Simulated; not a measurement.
Results of a calculation; reference values are marked as such.
The cerium ion Ce4+, configuration [Xe] (the NIST ground configuration). Code: a radial shooting solver on a logarithmic mesh with Libxc functionals. Model: scalar-relativistic Kohn-Sham, LDA (Slater exchange, Perdew-Wang correlation), spin-polarised, spherical densities, finite nucleus; Fermi nuclear charge, rms radius 4.8771 fm.

Local quantities along the radius. ELF = 1/(1 + alpha^2) is the electron localisation function; alpha = (tau - tau_W)/tau_unif compares the Pauli kinetic energy density with that of the uniform gas (summed over spins); 4 pi r^2 rho is in e/bohr; s = |grad rho|/(2 (3 pi^2)^(1/3) rho^(4/3)) is the reduced gradient. tau is taken from the large components.

| r (bohr) | ELF | alpha | 4 pi r^2 rho | s |
|---|---|---|---|---|
| 0.001142 | 0.999 | 0.02402 | 3.457 | 0.7606 |
| 0.001308 | 0.999 | 0.02424 | 4.339 | 0.7152 |
| 0.001499 | 0.999 | 0.02461 | 5.431 | 0.6761 |
| 0.001717 | 0.999 | 0.02516 | 6.774 | 0.6426 |
| 0.001983 | 0.999 | 0.02597 | 8.526 | 0.6128 |
| 0.002272 | 0.999 | 0.02698 | 10.55 | 0.5895 |
| 0.002603 | 0.999 | 0.02830 | 12.99 | 0.5705 |
| 0.002982 | 0.999 | 0.02998 | 15.90 | 0.5555 |
| 0.003444 | 0.999 | 0.03226 | 19.56 | 0.5437 |
| 0.003946 | 0.999 | 0.03503 | 23.60 | 0.5362 |
| 0.004521 | 0.999 | 0.03856 | 28.25 | 0.5323 |
| 0.005221 | 0.998 | 0.04343 | 33.81 | 0.5319 |
| 0.005981 | 0.998 | 0.04946 | 39.60 | 0.5351 |
| 0.006853 | 0.997 | 0.05745 | 45.81 | 0.5419 |
| 0.007851 | 0.995 | 0.06819 | 52.23 | 0.5526 |
| 0.009067 | 0.993 | 0.08394 | 58.96 | 0.5682 |
| 0.01039 | 0.989 | 0.1050 | 64.87 | 0.5871 |
| 0.0119 | 0.982 | 0.1352 | 69.93 | 0.6103 |
| 0.01363 | 0.969 | 0.1796 | 73.72 | 0.6372 |
| 0.01575 | 0.941 | 0.2507 | 75.95 | 0.6683 |
| 0.01804 | 0.889 | 0.3536 | 76.19 | 0.6971 |
| 0.02067 | 0.795 | 0.5078 | 74.75 | 0.7189 |
| 0.02368 | 0.653 | 0.7286 | 72.13 | 0.7230 |
| 0.02735 | 0.486 | 1.028 | 69.08 | 0.6917 |
| 0.03133 | 0.370 | 1.305 | 67.21 | 0.6162 |
| 0.0359 | 0.324 | 1.445 | 67.59 | 0.5032 |
| 0.04146 | 0.354 | 1.352 | 71.37 | 0.3806 |
| 0.0475 | 0.449 | 1.107 | 78.10 | 0.3038 |
| 0.05441 | 0.578 | 0.8538 | 86.66 | 0.2811 |
| 0.06234 | 0.686 | 0.6759 | 94.77 | 0.3035 |
| 0.072 | 0.743 | 0.5879 | 99.83 | 0.3578 |
| 0.08249 | 0.735 | 0.6008 | 99.18 | 0.4219 |
| 0.0945 | 0.656 | 0.7240 | 93.14 | 0.4807 |
| 0.1083 | 0.510 | 0.9796 | 84.12 | 0.5042 |
| 0.125 | 0.367 | 1.314 | 75.96 | 0.4490 |
| 0.1433 | 0.336 | 1.407 | 73.54 | 0.3290 |
| 0.1641 | 0.427 | 1.159 | 77.15 | 0.2325 |
| 0.1895 | 0.598 | 0.8200 | 83.82 | 0.2263 |
| 0.2172 | 0.720 | 0.6240 | 86.47 | 0.2961 |
| 0.2488 | 0.758 | 0.5649 | 80.62 | 0.4102 |
| 0.285 | 0.697 | 0.6601 | 66.29 | 0.5498 |
| 0.3292 | 0.465 | 1.073 | 47.91 | 0.6711 |
| 0.3771 | 0.234 | 1.812 | 35.15 | 0.6058 |
| 0.4321 | 0.223 | 1.869 | 30.88 | 0.3258 |
| 0.495 | 0.450 | 1.105 | 33.08 | 0.1777 |
| 0.5717 | 0.706 | 0.6457 | 36.04 | 0.2447 |
| 0.655 | 0.766 | 0.5531 | 34.50 | 0.3845 |
| 0.7504 | 0.702 | 0.6522 | 28.28 | 0.5422 |
| 0.8597 | 0.520 | 0.9616 | 20.41 | 0.6792 |
| 0.9929 | 0.313 | 1.480 | 13.85 | 0.7048 |
| 1.138 | 0.284 | 1.588 | 10.52 | 0.5761 |
| 1.303 | 0.456 | 1.092 | 9.016 | 0.4820 |
| 1.505 | 0.711 | 0.6369 | 7.752 | 0.5530 |
| 1.724 | 0.818 | 0.4710 | 6.057 | 0.7488 |
| 1.976 | 0.819 | 0.4703 | 4.036 | 1.062 |
| 2.263 | 0.734 | 0.6027 | 2.232 | 1.552 |
| 2.614 | 0.517 | 0.9663 | 0.9518 | 2.434 |
| 2.995 | 0.236 | 1.797 | 0.3365 | 3.951 |
| 3.431 | 0.060 | 3.965 | 0.09239 | 6.891 |
| 3.931 | 0.009 | 10.52 | 0.01913 | 13.09 |
| 4.54 | 0.001 | 37.01 | 0.002554 | 28.75 |
| 5.201 | 0.000 | 154.4 | 0.0002637 | 68.08 |

On this mesh the ELF has minima near r = 0.036, 0.14, 0.43, 1.1 bohr, which separate the shells, and maxima near 0.00099 (1.00), 0.072 (0.74), 0.25 (0.76), 0.66 (0.77), 2.0 (0.82).

Self-consistent cycle (total energy in hartree, residual of the potential): 1: -8842.958601, 1e+01; 2: -8848.695730, 6e+00; 3: -8850.712327, 3e-01; 4: -8850.707240, 2e-01; 5: -8850.709924, 4e-02; 6: -8850.711038, 3e-03; 7: -8850.711066, 6e-04; 8: -8850.711066, 1e-04; 9: -8850.711066, 4e-05; 10: -8850.711065, 8e-06; 11: -8850.711065, 2e-06; 12: -8850.711065, 7e-08; 13: -8850.711065, 4e-10.

Time and hardware: the run behind this needed 0.28 s of wall time on one thread (processor not recorded).
